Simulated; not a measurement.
Species: the plutonium ion Pu4+. Configuration: [Hg] 5f6 6p4 (not the ground configuration). Calculated with a radial shooting solver on a logarithmic mesh with Libxc functionals: non-relativistic Kohn-Sham, PBEsol, spin-polarised, spherical densities, point nucleus; open shells are filled with parallel spins first (spin-orbit coupling, left out, can overturn this in heavy ions); relativity is left out, which matters for an element this heavy.

X-ray form factor f0, the Fourier transform of the density (f0(0) = 90):

| sin(theta)/lambda (1/angstrom) | f0 (electrons) |
|---|---|
| 0.05 | 89.137 |
| 0.1 | 86.705 |
| 0.15 | 83.111 |
| 0.2 | 78.864 |
| 0.25 | 74.424 |
| 0.3 | 70.110 |
| 0.4 | 62.405 |
| 0.5 | 55.972 |
| 0.6 | 50.528 |
| 0.8 | 41.903 |
| 1 | 35.561 |
| 1.25 | 29.415 |
| 1.5 | 24.324 |
| 2 | 17.186 |

Run time: the run behind this took 0.31 s (wall time) on one thread (processor not recorded).
